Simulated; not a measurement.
Total energies of HfCp2Br2 (C₁₀H₁₀Br₂Hf) from the program at PBE0-D4/def2-SVP, gas phase (1 Eh = 27.2114 eV = 2625.5 kJ/mol). The reference geometry is relaxed at PBE-D4/def2-SVP.

```xyz
23

Hf    0.192   -0.156    0.644
C     1.046    0.213   -1.703
C     1.735   -0.930   -1.207
C     2.601   -0.497   -0.153
C     2.435    0.902    0.008
C     1.454    1.345   -0.932
H     0.332    0.223   -2.534
H     1.628   -1.960   -1.568
H     3.253   -1.142    0.448
H     2.940    1.529    0.751
H     1.104    2.377   -1.059
C    -1.814    0.770   -0.557
C    -2.068    1.004    0.822
C    -2.224   -0.260    1.466
C    -2.096   -1.277    0.477
C    -1.823   -0.649   -0.771
H    -1.662    1.540   -1.323
H    -2.108    1.983    1.313
H    -2.391   -0.421    2.538
H    -2.158   -2.356    0.654
H    -1.682   -1.162   -1.730
Br    0.683   -2.445    1.733
Br    0.624    1.370    2.683
```

| state | geometry | energy (Eh) |
| --- | --- | --- |
| charge 0 singlet | reference | -5581.69051 |
| charge 1 doublet | reference | -5581.38159 |
| charge -1 doublet | reference | -5581.70720 |
| free Hf atom (triplet) | – | -47.83738 |
| free C atom (triplet) | – | -37.76066 |
| free H atom (doublet) | – | -0.50029 |
| free Br atom (doublet) | – | -2573.49923 |

In the def2 sets Hf takes a core potential; there is no spin–orbit coupling.

Work out the vertical ionisation energy to the doublet.

E(charge 1 doublet) − E(charge 0 singlet) = -5581.38159 − (-5581.69051) = 0.30892 Eh = 8.41 eV. For comparison, −ε of the highest occupied level is 6.87 eV at this level, 1.54 eV less.

Work out the vertical electron affinity, to the doublet.

E(charge 0 singlet) − E(charge -1 doublet) = -5581.69051 − (-5581.70720) = 0.01669 Eh = 0.45 eV. The basis lacks diffuse functions, which makes affinities too small.

Give the fundamental gap IE − EA, the Mulliken electronegativity (IE + EA)/2 and the hardness (IE − EA)/2.

From the values in Eh: IE − EA = 0.30892 − 0.01669 = 0.29223 Eh = 7.95 eV; (IE + EA)/2 = 4.43 eV; (IE − EA)/2 = 3.98 eV. The HOMO–LUMO gap of the same run is 5.06 eV, 2.89 eV smaller than the fundamental gap.

What is the binding energy per atom against free atoms?

Atoms: 1 × (-47.83738) + 10 × (-37.76066) + 10 × (-0.50029) + 2 × (-2573.49923) = -5577.44534 Eh. Binding: -5577.44534 − (-5581.69051) = 4.24517 Eh = 115.52 eV, or 5.02 eV for each of 23 atoms (no zero-point energy, no counterpoise term).

At PBE0-D4/def2-SVP the highest occupied level of the charge -1 doublet lies above zero (up to 1.02 eV). By energy differences its removal costs 0.45 eV (vertical, to the charge 0 singlet, at PBE0-D4/def2-SVP); self-interaction error and the lack of diffuse functions both raise the level.

Run times: 3 timed runs behind this (PBE0-D4/def2-SVP single point; inputs of 23 atoms) took 18 to 56 s of wall time each, on 4 threads of Arm Neoverse V1. Launch command: `dft run in.yaml --threads 4 --pin off --events-out ev --progress --plain --max-ram 6963MiB`. The hosts were shared with other jobs. The program was a development build.
